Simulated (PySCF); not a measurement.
Magnetic susceptibility: `N1=COC(CC)=N1`, C4H6N2O

Geometry:
```
atom   x (Å)   y (Å)   z (Å)
  C1  -1.741  -0.333  -0.620
  C2  -0.928  -0.268   0.676
  C3   0.440   0.225   0.399
  N4   0.870   1.443   0.452
  N5   2.166   1.427   0.078
  C6   2.460   0.202  -0.183
  O7   1.416  -0.625  -0.003
  H8  -1.274  -1.011  -1.331
  H9  -2.746  -0.690  -0.409
 H10  -1.808   0.654  -1.069
 H11  -1.400   0.420   1.377
 H12  -0.863  -1.260   1.124
 H13   3.403  -0.184  -0.508
```

Method: GIAO B3LYP/pcSseg-1 magnetisability, rotational g tensor and spin-rotation constants, non-relativistic, gas phase (PySCF 2.14.0). Geometry: GFN2-xTB.

(1) What are the magnetisability and the molar susceptibility?

(2) Split it along the inertial axes a, b, c into diamagnetic and paramagnetic parts about the centre of mass, with the quadrupole moment.

(3) And the rotational g tensor?

Results:

(1) Isotropic -967 × 10⁻³⁰ J/T², or -58.2 × 10⁻⁶ cm³/mol; principal values -1426, -763, -711 × 10⁻³⁰ J/T², anisotropy 690 × 10⁻³⁰ J/T² (root of half the summed squared differences of the principal values). The susceptibility is in cgs units.

(2) 
| axis | χ (10⁻⁶ cm³/mol) | diamagnetic (10⁻⁶ cm³/mol) | paramagnetic (10⁻⁶ cm³/mol) | summed x² of all electrons (Å²) | quadrupole Θ (D Å) |
| --- | --- | --- | --- | --- | --- |
| a | -48.9 | -249.3 | 200.4 | 141.2 | +4.39 |
| b | -43.1 | -688.5 | 645.4 | 37.7 | -5.32 |
| c | -82.6 | -759.1 | 676.5 | 21.1 | +0.93 |

Anisotropies 2χaa − χbb − χcc = +28.1 and 2χbb − χaa − χcc = +45.2 × 10⁻⁶ cm³/mol. Θ is traceless in Buckingham's convention.

(3) 
| axis | rotational constant (GHz) | g | nuclear part | electronic part |
| --- | --- | --- | --- | --- |
| a | 7.1763 | -0.0917 | 0.5840 | -0.6757 |
| b | 2.0252 | -0.0259 | 0.5882 | -0.6141 |
| c | 1.7894 | +0.0073 | 0.5760 | -0.5687 |

Asymmetric top; isotopes 12C, 1H, 14N, 16O; no vibrational averaging.

Timing: the PySCF run behind this (13 atoms in its input) needed 19 s of wall time on one thread of Arm Neoverse V2, with a peak memory of 0.73 GiB. The host was shared with other jobs, which can slow a run.
